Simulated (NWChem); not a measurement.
|  | SMILES | formula | geometry optimised at |
|---|---|---|---|
| A | O=CCB(F)F | C2H3BF2O | PBE0/def2-SVP |
| B | [PH3]->[AuH] | AuPH4 | PBE0/def2-SVP |
| C | [Cl][Zn][I] | ZnICl | PBE0/def2-SVP |
| D | FC1=CCO1 | C3H3FO | B3LYP/6-31G* (spherical d) |

Question: Rank by dipole moment, lowest first, as NWChem gives it at PBE/def2-SVP; def2 core potentials past Kr. Flexible species stand in one conformer each, which need not be the lowest.

Answer: C (0.63 D), D (1.79 D), A (3.12 D), B (4.89 D)
